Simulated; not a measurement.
Q: Method: scalar-relativistic Kohn-Sham, LDA (Slater exchange, Perdew-Wang correlation), spin-polarised, spherical densities, finite nucleus; open shells are filled with parallel spins first (spin-orbit coupling, left out, can overturn this in heavy ions); Fermi nuclear charge, rms radius of each element as measured or else 0.836 A^(1/3) + 0.57 fm; computed with a radial shooting solver on a logarithmic mesh with Libxc functionals. Response by self-consistent Sternheimer equations with the Hartree and adiabatic LDA kernel, the relativistic mass of each level held fixed and spin-orbit coupling left out. For heavy and open-shell atoms this level of theory can miss by tens of per cent. Rank No+, As+, Ra+, Ta3+, Ag+ (NIST ground configurations) by static dipole polarisability, largest first.

A: Ra+ 94.72, No+ 41.62, As+ 16.43, Ag+ 10.74, Ta3+ 7.435 bohr^3.

Cost: 5 timed runs behind this took 1.9 to 4.7 s of wall time each (median 3.2 s), on one thread (processor not recorded).
